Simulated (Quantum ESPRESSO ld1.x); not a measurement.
Values are calculated unless marked as measured or tabulated.
Rh3+, configuration [Kr] 4d6.

Level of theory: scalar-relativistic Kohn-Sham, revPBE, spin-unpolarised, spherical densities, point nucleus (ld1.x of Quantum ESPRESSO 7.5).

Energy parts (hartree):
| part | energy |
|---|---|
| total | -4782.157 |
| kinetic | 4952.897 |
| electron-nucleus | -11487.168 |
| Hartree | 1889.726 |
| exchange-correlation | -137.611 |

Orbitals (lengths in bohr, moments of r in powers of bohr):
orbital  occ.  eigenvalue (hartree)   <1/r>
1s          2              -848.056   47.06
2s          2              -124.111   10.65
2p          6              -111.356   10.32
3s          2              -23.2901   3.712
3p          6              -19.0974   3.535
3d         10              -12.3996   3.308
4s          2              -4.35390   1.410
4p          6              -3.16105   1.268
4d          6              -1.44935  0.9678

The highest occupied level is 4d at -39.439 eV. Summed over all electrons, <r^2> = 26.33 bohr^2, which gives a Langevin (diamagnetic) susceptibility term of -20.9 x 10^-6 cm^3/mol. The density falls to 0.001 e/bohr^3 at r = 3.18 bohr.

The calculation behind this took 0.64 s of wall time on one thread (processor not recorded).
